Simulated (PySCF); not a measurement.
Structure elucidation problem

An unknown has the formula C$_{6}$H$_{6}$O$_{3}$. Its calculated NMR data are:

1H NMR (600 MHz, computed): δ 7.68 (m, 1H), 7.57 (m, 1H), 6.80 (m, 1H), 4.05 (s, 3H).

13C{1H} NMR (computed): δ 165.4 (C), 151.8 (C), 150.6 (CH), 127.7 (CH), 118.7 (CH), 53.4 (CH3).

[PySCF 2.14.0 with density-fitted response routines: σ from GIAO-PBE0/pcSseg-1; geometry: GFN2-xTB; a single conformation; equivalent nuclei averaged; in vacuum; no relativistic terms]

References, each an isolated molecule treated in the same way: 1H and 13C vs TMS.

Choose the structure that fits.
A. CC(=O)Oc1ccco1
B. COC(=O)c1ccco1
C. CC(=O)c1ccc(O)o1

Answers

B. 

Rings plus π bonds: 4 (1 ring in the answer). 6 carbon signals for 6 carbons: no two carbons are equivalent. Carbon types of the structure: 2 × C, 3 × CH, 1 × CH3, which accounts for all hydrogens. δC 165.4: ester carbonyl carbon; lone-pair donation from the attached heteroatom keeps it upfield of a ketone carbonyl. δC 151.8: substituted aromatic carbon next to the ring oxygen. δC 150.6: aromatic CH next to the ring oxygen. δC 127.7, 118.7: aromatic CH. δH 4.05: hydrogen on a methyl carbon bonded to O; its carbon carries O, an electronegative neighbour.

The others: CC(=O)c1ccc(O)o1 would give 3 signals for carbon-bound and other non-exchanging H, not 4; CC(=O)Oc1ccco1 has carbons computed at 169.8, 160.3, 136.6, 118.1, 99.8, 23.8.

Shifts are as computed. Against solution values, carbons near 30 ppm lie about +3 ppm off and those near 130 ppm about +5 ppm. Of 1211 compounds with measured shifts, 218 miss one by over three times the rms of a fit or turn the order of signals round; such compounds aren't used in these exercises. No couplings were computed; multiplicities are counted from neighbouring protons, with m where these are inequivalent, close in shift, in a saturated or five-membered ring or joined by F or P, and br s for small geminal =CH2 splittings.

Cost: 3 timed runs behind this (PBE0/pcSseg-1 NMR shielding; inputs of 15 atoms) needed 25 to 28 s of wall time each, on one thread of Arm Neoverse V1 (where recorded). Some hosts were shared with other jobs.
